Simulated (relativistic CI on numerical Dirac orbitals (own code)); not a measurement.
Calculated at this level of theory: Dirac-Coulomb-Breit CI, separate exchange-only KLI orbitals for each configuration, model QED, unscaled Slater integrals (own radial code, finite nucleus).

CI space (outside the closed core [Ar] 3d10): 4s2 4p5, 4s2 4p4 4d, 4s 4p6, 4s2 4p4 4f, 4s 4p5 4d, 4s 4p5 4f, 4s2 4p3 4d 4f, 4s 4p4 4d2, 4p6 4d, 4p6 4f, 4s 4p4 4f2, 4p5 4d 4f, 4s2 4p4 5s, 4s2 4p3 4f 5s, 4s2 4p4 5p, 4s 4p4 4d 5s, 4p6 5s, 4s2 4p4 5d, 4s 4p5 5s, 4s2 4p4 5f, 4s 4p5 5p, 4s2 4p4 5g, 4p5 4f 5s, 4s 4p5 5d, 4s2 4p4 6s, 4s 4p5 5f, 4s 4p5 5g, 4s2 4p3 4d2, 4s2 4p2 4d3, 4s2 4p2 4d2 4f, 4s 4p3 4d3, 4s 4p3 4d2 4f, 4s2 4p2 4d2 5s, 4p5 4d2, 4p4 4d3, 4p4 4d2 4f, 4p4 4d2 5s, 4p5 4d 5s, 4p4 4d 4f 5s, 4p4 4d 5s2, 4s2 4p3 5s2, 4s2 4p2 4d 5s2, 4s2 4p2 4f 5s2, 4s 4p3 4d 5s2, 4s 4p3 4f 5s2. Double excitations out of closed p, d and f shells are left out; levels of such configurations are missing from the list, as are those of other unlisted configurations, and high levels can miss mixing partners. These lack a partner that the ground configuration has and come out too high: 4s2 4p4 5p, 4s2 4p4 5d, 4s 4p5 5s, 4s2 4p4 5f, 4s 4p5 5p.

At this charge energies of transitions that change n are usually good to better than 1 %, and those within a shell (Δn = 0) to a few per cent.

Outline of the computed level scheme of Cm LXII. Lowest level of each configuration: 4s2 4p5 2P°_3/2 at 0.000 eV; 4s2 4p4 4d 4D_3/2 at 230.205 eV; 4s2 4p3 4d2 4F°_3/2 at 470.839 eV; 4s 4p6 2S_1/2 at 557.178 eV; 4s2 4p4 4f 2F°_5/2 at 590.403 eV.

Some strong electric-dipole decays among the lowest 45 levels: 4s 4p6 2S_1/2 → 4s2 4p5 2P°_3/2 (4.8e+12 s⁻¹); 4s2 4p4 4f 4G°_9/2 → 4s2 4p4 4d 2F_7/2 (2.8e+12 s⁻¹); 4s2 4p4 4d 2D_5/2 → 4s2 4p5 2P°_3/2 (2.1e+12 s⁻¹); 4s2 4p4 4f 4F°_7/2 → 4s2 4p4 4d 4D_5/2 (1.6e+12 s⁻¹); 4s2 4p4 4d 2P_3/2 → 4s2 4p5 2P°_3/2 (1.5e+12 s⁻¹); 4s2 4p4 4f 2F°_5/2 → 4s2 4p4 4d 2D_3/2 (1.2e+12 s⁻¹); 4s2 4p4 4f 2F°_5/2 → 4s2 4p4 4d 4D_3/2 (9.2e+11 s⁻¹); 4s2 4p3 4d2 2P°_1/2 → 4s2 4p4 4d 2D_3/2 (8.1e+11 s⁻¹).

LS names give the leading component of a level, which can be under half, so a name can repeat, a term be missing and a line seem to break the LS rules.

The calculation behind this took 15 s of wall time on one thread of AMD EPYC 7R13 (Zen 3). The host was shared with other jobs, which can slow a run.
